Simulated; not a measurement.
Relaxation path of CH8OSi2 (drawn as C[Si@@H](O)[SiH3]). Calculation: PBE0/def2-TZVP, restricted.

SMILES: C[Si@@H](O)[SiH3]
```xyz
12

Si     1.8744    -0.1193    -0.1689
C     -1.2686    -0.5189     0.9174
O     -0.6653     1.7909    -0.7797
Si    -0.3115     0.1275    -0.5491
H      2.2462     0.6355     1.0369
H      2.1756    -1.5445     0.0312
H      2.6319     0.3886    -1.3222
H     -1.0345    -1.5929     1.0668
H     -0.9839     0.0517     1.8251
H     -2.3555    -0.3995     0.7308
H     -1.6218     1.8099    -1.0354
H     -0.6868    -0.6290    -1.7529
```
Charge 0, spin multiplicity 1.

Energy above the end point at the optimiser's evaluations (trial steps that it rejected included):

```
evaluation | kcal/mol
        1 | ############################## 5.29
        2 | ######## 1.40
        3 | ### 0.53
        4 |  0.08
        5 |  0.01
        6 |  0.00
        7 |  0.00
        8 |  0.00
        9 |  0.00
```

Distances along the way (Å):

| evaluation | Si1–Si4 | O3–Si4 | O3–H11 |
|---|---|---|---|
| 1 | 2.23 | 1.72 | 0.99 |
| 2 | 2.32 | 1.70 | 0.97 |
| 4 | 2.34 | 1.65 | 0.96 |
| 5 | 2.35 | 1.66 | 0.96 |
| 7 | 2.34 | 1.66 | 0.96 |
| 9 | 2.34 | 1.66 | 0.96 |

Outcome: the intended bonds are there; minimum (C1). Another start of this set ends 23.7 kcal/mol lower at this level (C[SiH2]O[SiH3]; Cs).
